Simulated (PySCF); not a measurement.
Match the calculated data to a structure.

All candidates are C9H10.

| technique | computed result |
| --- | --- |
| UV, strongest line | among the 6 lowest singlet transitions: S4 at 6.94 eV (179 nm, f = 0.883) [TDDFT wB97X-D/def2-SVPD] |
| Polarisability | 116.5 au [wB97X-D/def2-SVPD] |
| UV, first state | lowest singlet excitation: 4.68 eV (265 nm, f = 0.000) [TDDFT wB97X-D/def2-SVPD] |
| Dipole | 1.23 D [wB97X-D/def2-SVPD] |
| Rotational structure | rotational constants A, B, C: 3.091, 0.714, 0.599 GHz [PBE0-D3(BJ)/def2-SVP] |

Gas-phase values; electronic properties from PySCF, density fitting. Levels stand in brackets. Geometry: PBE0-D3(BJ)/def2-SVP, one conformer, isolated molecule.

Question: Which candidate is it?
A. `C#CC#C[C@@H](C=C)CC`
B. `C#C[C@@]1(C)[C@@H]2[C@@H]3C[C@H]1[C@@H]32`
C. `C=Cc1cccc(C)c1`

Answer: A. It is `C#CC#C[C@@H](C=C)CC`. Numbering: `[CH:1]#[C:2][C:3]#[C:4][C@@H:5]([CH:6]=[CH2:7])[CH2:8][CH3:9]`. Its formula, C9H10, gives 5 degrees of unsaturation: 0 rings and 5 π bonds in the structure found. The optimised geometry has point group C1 and is an asymmetric top.

The others, at the same levels:
- `C=Cc1cccc(C)c1` fails: its computed lowest singlet excitation is 4.99 eV (248 nm, f = 0.040) (against 4.68 eV), strongest line among the 6 lowest singlet transitions is S3 at 6.26 eV (198 nm, f = 0.487) (against S4 at 6.94 eV) and static isotropic polarisability is 110.8 au (against 116.5 au).
- `C#C[C@@]1(C)[C@@H]2[C@@H]3C[C@H]1[C@@H]32` fails: its computed lowest singlet excitation is 6.53 eV (190 nm, f = 0.000) (against 4.68 eV), strongest line among the 6 lowest singlet transitions is S6 at 7.80 eV (159 nm, f = 0.062) (against S4 at 6.94 eV) and static isotropic polarisability is 94.3 au (against 116.5 au).

Each candidate is one conformer, not necessarily the lowest. Dipoles, sizes and rotational constants follow the conformer. The torsions of the flexible species, by atom-mapped SMILES:
- `[CH:1]#[C:2][C:3]#[C:4][C@@H:5]([CH:6]=[CH2:7])[CH2:8][CH3:9]`: C4–C5–C6–C7 -119°, C4–C5–C8–C9 173°
- `[CH2:1]=[CH:2][c:3]1[cH:4][cH:5][cH:6][c:7]([CH3:8])[cH:9]1`: C1–C2–C3–C4 0°

Wall-clock times with 19 atoms in the input: TDDFT wB97X-D/def2-SVPD (3 runs), 85 s to 1.7 min each; PBE0-D3(BJ)/def2-SVP geometry optimisation, 2 min. They ran on one thread of Arm Neoverse V1 (where recorded). Each time covers all that its run computed. Some hosts were shared with other jobs, which can slow a run.
